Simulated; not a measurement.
The numbers below are computed, except where a source is named.
Question: Coherent X-ray form factor from a spherical all-electron density. Code: a radial shooting solver on a logarithmic mesh with Libxc functionals. Model: non-relativistic Kohn-Sham, exchange-only B88, spin-polarised, spherical densities, point nucleus.

sin(theta)/lambda (1/angstrom),f0 (electrons)
0.05,81.816
0.1,78.732
0.15,74.716
0.2,70.536
0.25,66.529
0.3,62.756
0.4,55.854
0.5,49.830
0.6,44.744
0.8,36.868
1,30.778
1.25,24.616
1.5,20.032
2,14.935

The species is in the configuration that NIST lists as its ground one. Which atom or ion scatters so?

Answer: The polonium ion Po+, [Hg] 6p3. Extrapolating in s^2 from the first two rows gives f0(0) = 82.8, near the electron count 83; among species with that count, the fall with angle is slower the higher Z, and the table is that of Z = 84; from so few rows the species is fixed only to a neighbour or two.

The calculation behind this took 0.28 s on one thread (processor not recorded).
